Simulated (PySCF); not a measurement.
This PySCF input asks for the NMR shieldings of `InChI=1S/C3H12B2N2Si/c6-5(4-8)7-3-1-2-3/h3-4,7H,1-2,6H2,8H3`; the geometry comes from GFN2-xTB.

```python
import basis_set_exchange as bse
import numpy as np
from pyscf import gto, dft
from pyscf.prop import nmr

atoms = """
N    -0.582313   -2.606081    0.540246
B    -0.310352   -1.218865    0.566416
B    -1.487117   -0.100279    0.206504
Si   -1.939606    0.371008   -1.643226
N     1.025621   -0.866259    0.890829
C     1.617017    0.426917    0.919534
C     0.794824    1.652864    0.688929
C     1.796516    1.230281   -0.346760
H    -1.487665   -2.992748    0.347381
H     0.104414   -3.311216    0.748780
H    -2.199457    0.321694    1.047252
H    -0.885903    0.151129   -2.654421
H    -2.326737    1.780266   -1.860437
H    -3.088434   -0.408928   -2.145249
H     1.705024   -1.600073    1.032323
H     2.413460    0.509831    1.655527
H    -0.252312    1.509515    0.453136
H     0.993977    2.532702    1.282459
H     2.691839    1.821051   -0.470316
H     1.412055    0.807871   -1.261944
"""
names = dict.fromkeys(["N", "B", "Si", "C", "H"], "pcSseg-1")
basis = {el: gto.basis.parse(bse.get_basis(n, elements=[el], fmt="nwchem")) for el, n in names.items()}
mol = gto.M(atom=atoms, basis=basis, charge=0, verbose=0)
mf = dft.RKS(mol, xc="PBE0")
mf.grids.level = 2
mf.grids.alignment = dft.numint.BLKSIZE   # the property module wants whole blocks of grid points
mf.conv_tol = 1e-9
mf.kernel()

calc = nmr.RKS(mf)   # GIAO
C = mf.mo_coeff
Co = C[:, mf.mo_occ > 0]
resp = mf.gen_response(singlet=True, hermi=2)
def vind(x):   # induced exchange potential for any number of trial vectors
    d = np.einsum("pi,xij,qj->xpq", C, 2 * x.reshape(-1, C.shape[1], Co.shape[1]), Co, optimize=True)
    return np.einsum("xpq,pi,qj->xij", resp(d - d.transpose(0, 2, 1)), C, Co, optimize=True).ravel()
mo1, _ = nmr.rhf.solve_mo1(calc, with_cphf=vind)
sigma = calc.kernel(mo1)
for i, s in enumerate(sigma):   # ppm
    w = np.linalg.eigvalsh((s + s.T) / 2)
    print("%2d %-2s iso %8.1f  s11 %8.1f  s22 %8.1f  s33 %8.1f" % (i, mol.atom_pure_symbol(i), w.mean(), *w))
```

Task: What are the results?

Result: 
```
 0 N  iso    207.9  s11    163.0  s22    218.5  s33    242.2
 1 B  iso     69.6  s11     41.5  s22     49.9  s33    117.5
 2 B  iso    -17.6  s11   -155.9  s22    -57.6  s33    160.7
 3 Si iso    464.1  s11    427.9  s22    470.1  s33    494.4
 4 N  iso    166.6  s11    126.1  s22    155.1  s33    218.6
 5 C  iso    155.8  s11    116.8  s22    139.2  s33    211.5
 6 C  iso    170.7  s11    136.7  s22    166.3  s33    209.0
 7 C  iso    174.4  s11    137.8  s22    170.9  s33    214.4
 8 H  iso     30.2  s11     24.2  s22     27.4  s33     39.1
 9 H  iso     29.6  s11     24.4  s22     26.9  s33     37.6
10 H  iso     19.8  s11      4.9  s22     25.0  s33     29.4
11 H  iso     28.0  s11     25.1  s22     27.6  s33     31.2
12 H  iso     27.8  s11     25.3  s22     25.6  s33     32.6
13 H  iso     28.0  s11     25.0  s22     25.9  s33     33.1
14 H  iso     28.9  s11     22.1  s22     29.5  s33     35.2
15 H  iso     29.4  s11     22.2  s22     27.8  s33     38.2
16 H  iso     35.6  s11     29.6  s22     34.3  s33     43.1
17 H  iso     30.7  s11     24.7  s22     26.8  s33     40.7
18 H  iso     31.3  s11     25.5  s22     26.9  s33     41.7
19 H  iso     31.4  s11     25.5  s22     30.1  s33     38.8
```

These numbers come from an equivalent density-fitted implementation of the same equations, which agrees with the script to about 0.01 ppm for H and up to a few tenths of a ppm for heavy atoms, so last digits may differ.

Size and cost of the density-fitted run: 203 basis functions, 88 s wall time on 1 thread of an Arm Neoverse N1, shared host; peak memory 0.92 GiB.
